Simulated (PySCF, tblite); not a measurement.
Compound: C₂H₉PSSi₂.
SMILES: `CC(=S)[SiH2]P[SiH3]`

Jobs on this species (15 atoms, 80 electrons) with PySCF (density fitting). Hardware of each: an Arm Neoverse V1 with one thread, shared host. The host was shared with other jobs, so the times are rough.

Question: Rank these jobs by wall time, shortest first.
A. CAM-B3LYP/pcSseg-2; shieldings; 370 basis functions
B. PBE0/pcSseg-1, IEF-PCM dichloromethane; shieldings; 175 basis functions
C. PBE0-D3(BJ)/def2-SVP, grid level 1; geometry optimisation from a GFN2-xTB start shaken at random; 145 basis functions

Answer: B (22 s), A (2.2 min), C (6.3 min).

All jobs:

| level and settings | work | basis functions | SCF cycles | wall time |
| --- | --- | --- | --- | --- |
| PBE0/pcSseg-1, IEF-PCM dichloromethane | shieldings | 175 | 12 | 22 s |
| PBE0/pcSseg-1, IEF-PCM acetonitrile | shieldings, charges and field gradients | 175 | 12 | 28 s |
| PBE0/pcSseg-1 | shieldings, charges and field gradients | 175 | 12 | 30 s |
| delta-SCF UKS SCAN, pcX-2 on the ionised atom, pcseg-1 elsewhere, spin-free X2C | ΔSCF core ionisation, 10 holes | 187 | 163 | 98 s |
| CAM-B3LYP/pcSseg-2 | shieldings | 370 | 13 | 2.2 min |
| PBE0/def2-SVPD | 10 singlets by full TDDFT, 4 Tamm–Dancoff triplets, polarisability, ΔSCF ions | 211 | 12 | 2.9 min |
| PBE0-D3(BJ)/def2-SVP, grid level 1 | geometry optimisation from a GFN2-xTB start shaken at random | 145 | 246 | 6.3 min |

What do all jobs in the table cost together?

About 14 min; the longest takes about 44 % of that.
